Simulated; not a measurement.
Compare A (`BC1CC1`) with its isomer B (`CB1CC1`).

Computed with an electronic-structure code on PBE0-D4/def2-TZVP structures; ΔE is electronic, products minus reactants. CCSD(T)/CBS is the MP2 limit (def2-TZVPP, def2-QZVPP) plus CCSD(T) − MP2 in def2-TZVPP, frozen cores. Functionals use def2-TZVPP. B3LYP here is the variant with VWN-RPA as its local correlation; programs differ in this.

Task: Which is lower in electronic energy at CCSD(T)/CBS, and by how much? (Estimate.)

Result: The calculation gave: B, by 4.0 kcal/mol.

Task: Give E(B) − E(A) in kcal/mol with B3LYP-D4, BLYP-D4, B2PLYP, CCSD/def2-TZVPP, HF/def2-TZVPP, CCSD(T)/def2-SVP, B3LYP. (An estimate is asked.)

Result: the program gave: B3LYP-D4 -5.4, BLYP-D4 -5.5, B2PLYP -4.6, CCSD/def2-TZVPP -3.6, HF/def2-TZVPP -2.6, CCSD(T)/def2-SVP -2.1, B3LYP -5.9. None reverses the order clearly.

Task: Does the order hold for the free energy at 298.15 K (harmonic terms from PBE0-D4)? (Estimate.)

Result: the program gave: Yes: G(B) − G(A) = -4.9 kcal/mol.

Largest T1 diagnostic: 0.010.

From BLYP to BHLYP (50 % exact exchange), in def2-TZVPP and without D4, E(B) − E(A) moves by +1.4 kcal/mol. Leaving LDA and LC-ωPBE aside and taking each functional with its dispersion term where it has one, the values, not all of them listed here, spread over 3.3 kcal/mol, from B97M-V to PBE-QIDH. LDA lies −0.8 kcal/mol from PBE without D4.

Wall-clock times of runs on species here (11 atoms): BLYP-D4/def2-TZVPP single point (2 runs), 2 to 2.7 s each; CCSD(T)/def2-SVP single point (2 runs), 3 to 3.8 s each; MP2/def2-QZVPP single point (2 runs), 28 s each; PBE0-D4/def2-TZVP vibrational analysis (2 runs), 1.9 to 2.6 min each. They ran on 2 threads of AMD EPYC 7B13 or Arm Neoverse V1. The hosts were shared, and the program was a development build.
